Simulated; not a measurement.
Reactions of `CCO[SiH2]C`.

Calculated with an electronic-structure code (gas phase, PBE0-D4/def2-TZVP geometries, no zero-point term in ΔE). CBS: MP2 limit from def2 TZ/QZ plus the TZ coupled-cluster correction, frozen cores. This one scheme is used for every species. Functionals use def2-TZVPP. B3LYP here is the variant with VWN-RPA as its local correlation; programs differ in this. def2 core potentials past Kr. For As, Ga, In, Ti outer-core shells are correlated without core-valence functions, which leaves a few kJ/mol of doubt a bond. Scalar relativity is left out up to krypton. One conformer a species, not always the lowest.

| reaction | B3LYP-D4 (kJ/mol) | ωB97M-V (kJ/mol) | B2PLYP (kJ/mol) | MP2/CBS(def2) (kJ/mol) |
| --- | --- | --- | --- | --- |
| `CCO[SiH2]C` + H₂O → `C[SiH2]O` + `CCO` | 5 | 3 | 1 | 8 |
| `CCO[SiH2]C` + `CCCC(C)C` → `CCC(C)C(C)C` + `CCO[SiH3]` | 51 | 51 | 52 | 48 |
| `CCO[SiH2]C` + `[SH][GaH2]` → `C[SiH2][S][GaH2]` + `CCO` | 32 | 31 | 35 | 23 |
| `CCO[SiH2]C` + `C=CCCC` → `C=CCCCCC` + `C[SiH2]O` | -30 | -37 | -30 | -48 |
| `CCO[SiH2]C` + `FCCl` → `C[SiH2]C(F)Cl` + `CCO` | 110 | 107 | 113 | 111 |
| `CCO[SiH2]C` + `O[AsH2]` → `C[SiH2][AsH]O` + `CCO` | 68 | 69 | 72 | 68 |
| `CCO[SiH2]C` + `BN[SiH3]` → `BN([SiH3])[SiH2]C` + `CCO` | 50 | 48 | 53 | 45 |
| `CCO[SiH2]C` + `[OH][Ti]([F])([F])[F]` → `CC[O][Ti]([F])([F])[F]` + `C[SiH2]O` | -19 | -15 | -23 | -23 |
| `CCO[SiH2]C` + `O[SiH2]B(O)F` → `CO[SiH2]B(O)F` + `CO[SiH2]C` | 52 | 57 | 56 | 65 |
| `CCO[SiH2]C` + `[SH][InH2]` → `C[S][InH2]` + `CO[SiH2]C` | 34 | 37 | 35 | 32 |

Problem. Give the CCSD(T)/CBS values in the same order. (Estimate.)

Solution. The program gave: 7, 48, 27, -41, 109, 67, 46, -21, 60, 35 kJ/mol.

Largest T1 diagnostic: 0.023, for `[OH][Ti]([F])([F])[F]`.

Wall times of runs on species here (3 to 23 atoms): PBE0-D4/def2-TZVPP single point (24 runs), 0.2 to 15 s each on 2 to 4 threads, plus one NVIDIA H100 GPU for 6 of the runs; PBE0-D4/def2-TZVP vibrational analysis (16 runs), 0.8 s to 3.7 min each on 2 to 4 threads, plus one NVIDIA H100 GPU for 3 of the runs. They ran on various AMD EPYC and Arm Neoverse processors (where recorded). Some hosts and some GPUs were shared with other jobs. The program was a development build.
